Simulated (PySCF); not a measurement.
Screening by computed properties: pick the candidate that meets the target.

Each SMILES stands for a single optimised conformer of the isolated species, non-relativistic unless stated; the electronic structure was computed with PySCF and density fitting.

Dipoles, sizes and rotational constants follow the conformer. The torsions of the flexible species, by atom-mapped SMILES:
- `[CH2:1]=[CH:2][S:3](=[O:4])(=[O:5])[O:6][CH:7]1[CH2:8][CH2:9]1`: C1–C2–S3–O4 133°, C2–S3–O6–C7 86°, S3–O6–C7–C8 -92°
- `[CH3:1][CH:2]([CH3:3])[O:4][SiH2:5][PH2:6]`: C1–C2–O4–Si5 135°, C2–O4–Si5–P6 63°, H–P6–Si5–O4 177°, H–P6–Si5–O4 83°

The conformers of `CC1CCCCC1` and `C[C@@H]1C[C@@H](F)CSS1` aren't listed.

Question: Wanted: HOMO–LUMO gap between 8 eV and 8.7 eV (B3LYP/def2-SVPD) and static isotropic polarisability below 90 au (B3LYP/def2-SVPD), at PBE0-D3(BJ)/def2-SVP geometries. Which candidate meets both?
A. `S1S[C@@H](C[C@H](C1)F)C`
B. `CC1CCCCC1`
C. `C=CS(=O)(=O)OC1CC1`
D. `BC#CC#CC`
E. `Fc1c[c+]1F`

Answer: B. Computed values:
```csv
species,HOMO–LUMO gap,static isotropic polarisability
BC#CC#CC,4.12 eV,93.2 au
S1S[C@@H](C[C@H](C1)F)C,5.29 eV,99.1 au
C=CS(=O)(=O)OC1CC1,6.46 eV,88.2 au
CC1CCCCC1,8.60 eV,83.4 au
Fc1c[c+]1F,8.80 eV,27.4 au
```

Question: Wanted: lowest singlet excitation above 6 eV (TDDFT B3LYP/def2-SVPD) and electronic spatial extent ⟨r²⟩ about the centre of nuclear charge below 1100 bohr² (B3LYP/def2-SVPD), at PBE0-D3(BJ)/def2-SVP geometries. Which candidate meets both?
A. `CC(C)O[SiH2]P`
B. `FC1=C[C+]1F`
C. `O=S(=O)(OC1CC1)C=C`
D. `BC#CC#CC`

Answer: B. Computed values:
| species | lowest singlet excitation | electronic spatial extent ⟨r²⟩ about the centre of nuclear charge |
| --- | --- | --- |
| BC#CC#CC | 2.86 eV | 982 bohr² |
| O=S(=O)(OC1CC1)C=C | 5.67 eV | 1339 bohr² |
| CC(C)O[SiH2]P | 6.16 eV | 1219 bohr² |
| FC1=C[C+]1F | 7.21 eV | 342 bohr² |

Question: Wanted: vertical ionisation energy below 9 eV (ΔSCF B3LYP/def2-SVPD) and lowest triplet excitation (Tamm–Dancoff) below 6 eV (TDA B3LYP/def2-SVPD), at PBE0-D3(BJ)/def2-SVP geometries. Which candidate meets both?
A. `Fc1c[c+]1F`
B. `BC#CC#CC`
C. `CC1CCCCC1`
D. `CC(C)O[SiH2]P`

Answer: B. Computed values:
```
      species  vertical ionisation energy  lowest triplet excitation (Tamm–Dancoff)
     BC#CC#CC                     8.92 eV                                   2.64 eV
CC(C)O[SiH2]P                     9.20 eV                                   5.48 eV
    CC1CCCCC1                    10.07 eV                                   7.59 eV
   Fc1c[c+]1F                    20.21 eV                                   6.29 eV
```

Time and hardware: 6 timed runs behind this (TDDFT B3LYP/def2-SVPD; inputs of 6 to 21 atoms) took 17 s to 3.8 min of wall time each (median 1.8 min), on one thread of Arm Neoverse N1 or Arm Neoverse V2 (where recorded). Some hosts were shared with other jobs, which can slow a run.
